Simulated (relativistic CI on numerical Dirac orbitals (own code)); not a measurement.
Radial Dirac CI calculation of Fm XLVII: levels, rates and radial parameters.

Command:

```sh
python run_levels.py task.json out
```

Input:

```
atom Fm  Z=100  charge=46  electrons=54
nucleus A=257  rms_radius_fm=5.8852
hamiltonian dirac-coulomb  breit=on  qed=on  c_scale=1
orbitals kli  potential=per-configuration
slater_scale 1
correlation none
mixing on
configurations
  [Kr] 4d10 4f8
  [Kr] 4d9 4f9
  [Kr] 4d8 4f10
  [Kr] 4d10 4f7 5s
  [Ar] 3d10 4s2 4p5 4d10 4f9
  [Kr] 4d10 4f7 5p
  [Kr] 4d10 4f6 5s2
  [Kr] 4d10 4f6 5s 5p
  [Ar] 3d10 4s 4p6 4d10 4f9
  [Kr] 4d10 4f7 6s
  [Kr] 4d10 4f7 7s
end
```

Hardware: one thread of Intel Xeon 6975P-C, on a shared host. Rates were computed among at most 200 levels.

How large is the problem, and how long does it take?

15535 determinants at the lowest M give 15535 levels; 84 SCF iterations in all; about 38 s of CPU and 0.76 GiB at the peak.
